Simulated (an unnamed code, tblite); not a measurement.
Spin states of CoCl tetrafluorophthalocyanine (C32H12ClCoF4N8), formally d⁶, each relaxed with PBE-D4/def2-SVP in the unnamed code. Electronic energies in the gas phase.

The xTB rows come from tblite. Single mean-field runs in def2-SVP are fitted with def2-universal-jkfit. HOMO above LUMO, or a gap near zero within one spin, warns that the state may not be the lowest or that an electron is smeared out.

Singlet geometry (C4 within 0.1 Å):

Cartesian coordinates in Å:
```
F -7.572 -1.585 -1.065
C -6.370 -0.996 -1.177
C -6.256 0.126 -2.030
C -5.024 0.772 -2.180
C -3.932 0.267 -1.458
C -4.068 -0.852 -0.612
C -5.292 -1.514 -0.451
C -2.751 -1.095 -0.038
N -2.528 -2.076 0.817
C -1.331 -2.291 1.331
N -0.165 -1.580 1.083
C 0.826 -2.144 1.869
N 2.088 -1.768 1.971
C 2.564 -0.741 1.292
N 1.879 0.074 0.400
C 2.775 1.034 -0.039
N 2.547 2.029 -0.878
C 1.357 2.226 -1.413
N 0.205 1.476 -1.215
C -0.801 2.078 -1.952
N -2.068 1.716 -2.036
C -2.539 0.676 -1.374
N -1.840 -0.177 -0.531
C -0.272 3.223 -2.681
C -0.876 4.123 -3.569
C -0.044 5.119 -4.093
F -0.563 6.015 -4.949
C 1.326 5.230 -3.764
C 1.912 4.320 -2.877
C 1.092 3.315 -2.340
C 4.086 0.807 0.555
C 5.306 1.479 0.407
C 6.380 0.970 1.144
F 7.578 1.570 1.047
C 6.267 -0.155 1.993
C 5.041 -0.815 2.126
C 3.951 -0.317 1.395
C 0.293 -3.277 2.613
C 0.895 -4.172 3.507
C 0.060 -5.160 4.040
F 0.576 -6.050 4.905
C -1.311 -5.271 3.712
C -1.893 -4.368 2.815
C -1.071 -3.369 2.271
H -7.155 0.468 -2.562
H -4.908 1.646 -2.836
H -5.409 -2.387 0.205
H -1.938 4.060 -3.841
H 1.907 6.044 -4.221
H 2.975 4.384 -2.604
H 5.421 2.355 -0.245
H 7.163 -0.488 2.537
H 4.925 -1.692 2.779
H 1.957 -4.109 3.779
H -1.894 -6.077 4.179
H -2.956 -4.431 2.543
Co -0.009 0.023 0.029
Cl -0.512 1.330 1.688
```

Triplet geometry:

Cartesian coordinates in Å:
```
F -2.342 6.249 -4.072
C -1.796 5.497 -3.101
C -1.203 6.159 -2.002
C -0.621 5.417 -0.967
C -0.660 4.019 -1.066
C -1.257 3.380 -2.172
C -1.838 4.103 -3.220
C -1.103 1.946 -1.949
N -1.528 1.048 -2.821
C -1.346 -0.247 -2.632
N -0.716 -0.871 -1.566
C -0.823 -2.238 -1.761
N -0.413 -3.209 -0.964
C 0.179 -2.958 0.191
N 0.452 -1.723 0.751
C 1.117 -1.946 1.941
N 1.596 -1.047 2.784
C 1.492 0.250 2.552
N 0.910 0.875 1.460
C 0.973 2.241 1.678
N 0.488 3.210 0.923
C -0.161 2.959 -0.201
N -0.448 1.723 -0.753
C 1.660 2.507 2.934
C 1.981 3.705 3.585
C 2.644 3.579 4.809
F 2.980 4.690 5.486
C 2.981 2.328 5.379
C 2.652 1.142 4.716
C 1.987 1.248 3.484
C 1.269 -3.379 2.165
C 1.866 -4.103 3.205
C 1.833 -5.497 3.081
F 2.384 -6.248 4.049
C 1.245 -6.158 1.979
C 0.659 -5.416 0.946
C 0.676 -4.018 1.057
C -1.505 -2.503 -3.019
C -1.844 -3.703 -3.660
C -2.527 -3.576 -4.874
F -2.882 -4.687 -5.540
C -2.868 -2.326 -5.442
C -2.523 -1.140 -4.787
C -1.835 -1.245 -3.567
H -1.214 7.258 -1.989
H -0.151 5.906 -0.102
H -2.303 3.615 -4.087
H 1.726 4.689 3.167
H 3.501 2.322 6.348
H 2.897 0.158 5.139
H 2.332 -3.614 4.071
H 1.263 -7.257 1.962
H 0.196 -5.905 0.077
H -1.597 -4.686 -3.239
H -3.407 -2.320 -6.400
H -2.780 -0.155 -5.203
Co -0.133 -0.003 0.073
Cl -2.116 -0.045 1.163
```

Quintet geometry (C4 within 0.1 Å):

Cartesian coordinates in Å:
```
F -3.546 5.537 4.271
C -2.620 4.899 3.536
C -1.418 5.582 3.243
C -0.423 4.958 2.481
C -0.666 3.651 2.032
C -1.877 2.985 2.338
C -2.882 3.596 3.098
C -1.788 1.663 1.720
N -2.766 0.768 1.789
C -2.706 -0.420 1.200
N -1.663 -0.939 0.457
C -2.028 -2.193 0.012
N -1.324 -3.021 -0.749
C -0.118 -2.727 -1.221
N 0.609 -1.571 -1.009
C 1.798 -1.672 -1.701
N 2.770 -0.772 -1.781
C 2.714 0.413 -1.185
N 1.697 0.908 -0.391
C 2.036 2.185 0.005
N 1.327 3.018 0.756
C 0.127 2.719 1.237
N -0.575 1.540 1.075
C 3.341 2.536 -0.555
C 4.120 3.695 -0.453
C 5.342 3.679 -1.135
F 6.136 4.762 -1.074
C 5.788 2.570 -1.890
C 4.996 1.420 -1.983
C 3.767 1.415 -1.306
C 1.849 -2.959 -2.393
C 2.823 -3.541 -3.214
C 2.529 -4.815 -3.713
F 3.426 -5.426 -4.506
C 1.326 -5.498 -3.421
C 0.363 -4.901 -2.600
C 0.637 -3.624 -2.088
C -3.371 -2.507 0.495
C -4.184 -3.636 0.328
C -5.439 -3.589 0.946
F -6.264 -4.643 0.824
C -5.886 -2.480 1.701
C -5.061 -1.360 1.856
C -3.798 -1.386 1.245
H -1.293 6.605 3.628
H 0.520 5.468 2.238
H -3.826 3.088 3.342
H 3.799 4.570 0.127
H 6.763 2.642 -2.395
H 5.320 0.545 -2.565
H 3.767 -3.034 -3.457
H 1.176 -6.497 -3.855
H -0.581 -5.411 -2.358
H -3.863 -4.511 -0.251
H -6.887 -2.528 2.153
H -5.385 -0.485 2.437
Co 0.232 -0.215 0.453
Cl 1.141 -1.056 2.225
```

Run but left out: HF/def2-SVP (singlet: restricted singlet, unstable towards broken spin symmetry); LC-ωPBE/def2-SVP (triplet: ⟨S²⟩ 2.74, where a pure state has 2.00); LC-ωPBE/def2-SVP (quintet: ⟨S²⟩ 6.70, where a pure state has 6.00).

Only these spin states were relaxed.

```json
{"level": "GFN2-xTB", "triplet − singlet (kJ/mol)": "78.9", "quintet − singlet (kJ/mol)": "242.9", "lowest of these": "singlet", "remarks": "–"}
{"level": "PBE-D4/def2-SVP", "triplet − singlet (kJ/mol)": "25.2", "quintet − singlet (kJ/mol)": "89.5", "lowest of these": "singlet", "remarks": "gap within one spin near zero (quintet), gap within one spin near zero (triplet), restricted SCF unstable in HF (singlet)"}
{"level": "PBE0-D4/def2-SVP", "triplet − singlet (kJ/mol)": "7.7", "quintet − singlet (kJ/mol)": "29.0", "lowest of these": "singlet", "remarks": "restricted SCF unstable in HF (singlet)"}
```

Question: Estimate the rows for GFN1-xTB, r2SCAN-D4/def2-SVP.

Answer: 
| level | triplet − singlet (kJ/mol) | quintet − singlet (kJ/mol) | lowest of these | remarks |
| --- | --- | --- | --- | --- |
| GFN1-xTB | 81.1 | 257.8 | singlet | – |
| r2SCAN-D4/def2-SVP | 18.5 | 52.6 | singlet | restricted SCF unstable in HF (singlet) |

The xTB methods have no term that favours high spin, so they put low spin too low.

Question: How do the metal–ligand distances follow the spin state?

Answer: 
```json
{"state": "singlet", "donor atoms": "5", "mean metal–ligand distance (Å)": "1.974", "range (Å)": "1.92–2.17", "Mulliken spin on the metal (PBE0)": "0"}
{"state": "triplet", "donor atoms": "5", "mean metal–ligand distance (Å)": "2.006", "range (Å)": "1.94–2.26", "Mulliken spin on the metal (PBE0)": "1.69"}
{"state": "quintet", "donor atoms": "5", "mean metal–ligand distance (Å)": "2.056", "range (Å)": "2.03–2.16", "Mulliken spin on the metal (PBE0)": "3.04"}
```

⟨S²⟩ at PBE0-D4/def2-SVP: singlet 0.00 (pure 0.00), triplet 2.03 (pure 2.00), quintet 6.01 (pure 6.00).

Wall times with 58 atoms in the input: PBE-D4/def2-SVP single point in the unnamed code (3 runs), 22 to 60 s each on one NVIDIA H100 GPU, with 4 threads; PBE0-D4/def2-SVP single point in the unnamed code (3 runs), 17 to 63 s each on one NVIDIA H100 GPU, with 4 threads; r2SCAN-D4/def2-SVP single point in the unnamed code (3 runs), 29 to 49 s each on one NVIDIA H100 GPU, with 4 threads; PBE-D4/def2-SVP relaxation in the unnamed code (3 runs), 2.2 to 2.7 min each on one NVIDIA H100 GPU, with 4 threads. They ran on 4 threads of AMD EPYC 7R13, plus one NVIDIA H100 GPU. Each time covers all that its run computed. The hosts and some GPUs were shared, and the unnamed code was a development build.
